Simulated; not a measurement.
The numbers below are computed, except where a source is named.
Q: Lr LXXXIII, 21 electrons, occupied as [Ar] 3d3. Code: a radial shooting solver on a logarithmic mesh with Libxc functionals. Model: scalar-relativistic Kohn-Sham, PBEsol, spin-polarised, spherical densities, finite nucleus; open shells are filled with parallel spins first (spin-orbit coupling, left out, can overturn this in heavy ions); Fermi nuclear charge, rms radius 5.95 fm (estimated from 0.836 A^(1/3) + 0.57 fm). Some entries of the table are withheld. Estimate them.

orbital  occ.  eigenvalue (eV)  <r> (bohr)
1s up       1        -160956.3     0.01143
1s down     1        -160955.9     0.01143
2s up       1        -37171.21     0.04768
2s down     1        -37150.01     0.04766
2p up       3        -30927.97     0.04600
2p down     3        -30908.39     0.04597
3s up       1        -14259.37      0.1192
3s down     1        -14229.43      0.1193
3p up       3              (1)      0.1239
3p down     3              (2)      0.1241
3d up       3        -11416.37      0.1118
3d down     0        -11381.08      0.1120

A: 
(1) 3p up eigenvalue (eV): -12504.10
(2) 3p down eigenvalue (eV): -12475.99

Run time: the calculation behind this needed 0.13 s on one thread (processor not recorded).
